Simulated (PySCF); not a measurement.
**C3H6ClOSi2: g tensor and hyperfine couplings**

C3H6ClOSi2 (doublet state).
Geometry (GFN2-xTB, Å), atoms numbered from 1 in this order:
```xyz
13
C3H6ClOSi2 angstrom
C     -2.6437    0.9188    0.2258
C     -2.0219   -0.1163    0.3815
C     -1.2940   -1.2523    0.5484
Si     0.4356   -1.4727   -0.1142
Cl     1.5053   -2.5019    1.2506
O      1.1322   -0.0401   -0.3709
Si     1.7199    1.4429   -0.0605
H     -3.1954    1.8008    0.0925
H     -1.7836   -2.0737    1.0523
H      0.5287   -2.1431   -1.4052
H      2.8809    1.2800    0.8117
H      0.6604    2.2128    0.5866
H      2.0713    1.9454   -1.3848
```

The hyperfine couplings belong to this conformer and change with its torsions.

The species is `C#C[CH][Si@H](Cl)O[SiH3]` [radical].

Computed with UKS B3LYP, pcH-1 on C Cl H O Si, non-relativistic, mean-field spin-orbit, GIAO in PySCF. Isolated species at its GFN2-xTB geometry (one conformer only). A GFN2-xTB geometry isn't a minimum of the functional, and hyperfine couplings can be far from their values at a DFT geometry. The SCF solution wasn't tested for stability.

* g1, g2, g3: 2.00173, 2.00254, 2.00326
* g_iso: 2.00251
* Form of g: rhombic: the two nearest values differ by 47 % of g3 − g1
* ⟨S²⟩: 0.7678 (exact 0.7500)
* Basis functions: 265

Hyperfine couplings atom by atom, in MHz; T1 to T3 are the principal values of the dipolar part; ρ(0) is the spin density at the nucleus:

```json
{"atom": "C1", "isotope": "13C", "a_iso": "44.5", "of which spin–orbit": "0.0", "T1": "-45.3", "T2": "-34.7", "T3": "80.0", "Mulliken spin population": "0.55", "ρ(0) (bohr⁻³)": "0.0396"}
{"atom": "C2", "isotope": "13C", "a_iso": "-60.9", "of which spin–orbit": "0.0", "T1": "-19.4", "T2": "-2.1", "T3": "21.6", "Mulliken spin population": "-0.26", "ρ(0) (bohr⁻³)": "-0.0542"}
{"atom": "C3", "isotope": "13C", "a_iso": "59.8", "of which spin–orbit": "-0.1", "T1": "-56.3", "T2": "-55.1", "T3": "111.4", "Mulliken spin population": "0.75", "ρ(0) (bohr⁻³)": "0.0532"}
{"atom": "Si4", "isotope": "29Si", "a_iso": "38.2", "of which spin–orbit": "0.0", "T1": "-2.0", "T2": "-0.6", "T3": "2.6", "Mulliken spin population": "0.00", "ρ(0) (bohr⁻³)": "-0.0430"}
{"atom": "Cl5", "isotope": "35Cl", "a_iso": "4.8", "of which spin–orbit": "0.0", "T1": "-2.2", "T2": "-2.1", "T3": "4.3", "Mulliken spin population": "0.01", "ρ(0) (bohr⁻³)": "0.0108"}
{"atom": "O6", "isotope": "17O", "a_iso": "-2.1", "of which spin–orbit": "0.0", "T1": "-1.1", "T2": "0.5", "T3": "0.6", "Mulliken spin population": "0.00", "ρ(0) (bohr⁻³)": "0.0035"}
{"atom": "Si7", "isotope": "29Si", "a_iso": "-0.1", "of which spin–orbit": "0.0", "T1": "-0.4", "T2": "0.2", "T3": "0.2", "Mulliken spin population": "0.00", "ρ(0) (bohr⁻³)": "0.0001"}
{"atom": "H8", "isotope": "1H", "a_iso": "-42.3", "of which spin–orbit": "0.0", "T1": "-20.1", "T2": "-2.0", "T3": "22.1", "Mulliken spin population": "-0.02", "ρ(0) (bohr⁻³)": "-0.0095"}
{"atom": "H9", "isotope": "1H", "a_iso": "-48.4", "of which spin–orbit": "0.0", "T1": "-26.0", "T2": "-0.9", "T3": "26.9", "Mulliken spin population": "-0.03", "ρ(0) (bohr⁻³)": "-0.0108"}
{"atom": "H10", "isotope": "1H", "a_iso": "27.3", "of which spin–orbit": "0.0", "T1": "-2.6", "T2": "-1.1", "T3": "3.7", "Mulliken spin population": "0.01", "ρ(0) (bohr⁻³)": "0.0061"}
{"atom": "H11", "isotope": "1H", "a_iso": "-0.1", "of which spin–orbit": "0.0", "T1": "-0.6", "T2": "-0.5", "T3": "1.1", "Mulliken spin population": "0.00", "ρ(0) (bohr⁻³)": "0.0000"}
{"atom": "H12", "isotope": "1H", "a_iso": "0.0", "of which spin–orbit": "0.0", "T1": "-1.3", "T2": "-0.7", "T3": "2.1", "Mulliken spin population": "0.00", "ρ(0) (bohr⁻³)": "0.0000"}
{"atom": "H13", "isotope": "1H", "a_iso": "0.4", "of which spin–orbit": "0.0", "T1": "-0.6", "T2": "-0.4", "T3": "1.0", "Mulliken spin population": "0.00", "ρ(0) (bohr⁻³)": "0.0001"}
```

The Mulliken spin populations are largest on C3 (+0.75), C1 (+0.55) and C2 (-0.26). The angles at C3 add up to 359.9°, so it is planar; its axial dipolar tensor and the negative coupling of its proton fit spin in a p orbital normal to that plane.

Under fast tumbling the dipolar parts average out, and these isotropic splittings remain: 1 × 1H (H9, I = 1/2, 2 lines) with 1.73 mT, 1 × 1H (H8, I = 1/2, 2 lines) with 1.51 mT, 1 × 1H (H10, I = 1/2, 2 lines) with 0.98 mT and 1 × 35Cl (Cl5, I = 3/2, 4 lines) with 0.17 mT.

Main isotope only: 35Cl (natural samples also hold 24 % 37Cl, magnetic too, which adds its own pattern).

The 29Si coupling of Si4 (38.2 MHz) shows only in satellite lines or after enrichment, since that isotope makes up about 4.7 % of natural silicon.

The 13C coupling of C2 (-60.9 MHz) shows only in satellite lines or after enrichment, since that isotope makes up about 1.07 % of natural carbon.

Time: 89 s wall (grids of density and orbitals included); peak memory 1.0 GiB. Hardware: one thread, Arm Neoverse V1 (aarch64), no GPU, shared host with 32 logical CPUs at a one-minute load of 22.
